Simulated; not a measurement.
An input meant for [FeCp(C6H5CCH)]+ (C13H11Fe⁺) (charge 1, singlet).

```yaml
crystal:
  periodic: [false, false, false]
  atoms:
    - {symbol: Fe, position_ang: [0.142582, 0.362208, 0.172198]}
    - {symbol: C, position_ang: [0.640405, 1.411615, 1.866943]}
    - {symbol: C, position_ang: [1.326649, 0.157707, 1.836243]}
    - {symbol: C, position_ang: [0.346100, -0.882064, 1.787085]}
    - {symbol: C, position_ang: [-0.945994, -0.270995, 1.788194]}
    - {symbol: C, position_ang: [-0.764331, 1.146819, 1.837659]}
    - {symbol: H, position_ang: [1.106864, 2.397584, 1.884259]}
    - {symbol: H, position_ang: [2.408732, 0.019426, 1.823898]}
    - {symbol: H, position_ang: [0.546211, -1.952700, 1.720639]}
    - {symbol: H, position_ang: [-1.900842, -0.795347, 1.726388]}
    - {symbol: H, position_ang: [-1.557514, 1.895719, 1.827789]}
    - {symbol: C, position_ang: [-0.371223, -0.948072, -1.377737]}
    - {symbol: C, position_ang: [-0.891471, -2.271198, -1.317853]}
    - {symbol: C, position_ang: [-1.334666, -3.403187, -1.292353]}
    - {symbol: C, position_ang: [-1.249788, 0.182334, -1.359318]}
    - {symbol: C, position_ang: [-0.727661, 1.497314, -1.336325]}
    - {symbol: C, position_ang: [0.674066, 1.710835, -1.318975]}
    - {symbol: C, position_ang: [1.554794, 0.599824, -1.335653]}
    - {symbol: C, position_ang: [1.041757, -0.718447, -1.358759]}
    - {symbol: H, position_ang: [-1.728748, -4.405794, -1.282183]}
    - {symbol: H, position_ang: [-2.327060, 0.014463, -1.289856]}
    - {symbol: H, position_ang: [-1.410189, 2.346482, -1.248721]}
    - {symbol: H, position_ang: [1.072286, 2.723579, -1.220701]}
    - {symbol: H, position_ang: [2.632751, 0.756788, -1.245785]}
    - {symbol: H, position_ang: [1.716299, -1.574893, -1.287083]}
basis:
  gaussian: {orbitals: 6-31G}
total_charge: 1
magnetization: {spin_polarized: true, initial_magnetization: 1}
hamiltonian: {xc: {name: CAM-B3LYP}, dispersion: d3bjatm}
accuracy: high
scf: {omitted_lower_state_checks: [starts]}
output: {forces: true}
```

```sh
$ dft run in.yaml --threads 2 --pin off --events-out ev --progress --plain --max-ram 32768MiB --backend cuda --devices 0, --max-vram 18GiB
```

(1) Predict how the program answers.

Answers

(1) The input was rejected before any iteration. The number of unpaired electrons doesn't fit the electron count.
```
Error: a molecule whose nuclei and cores have a total charge of 115 cannot have a net charge of 1 together with 1 unpaired electrons
```

Time and hardware: the run behind this (25 atoms in its input) lasted 0.05 s of wall time on one NVIDIA H100 GPU, with 2 threads of AMD EPYC 7R13. The host and GPU were shared with other jobs. The program was a development build.
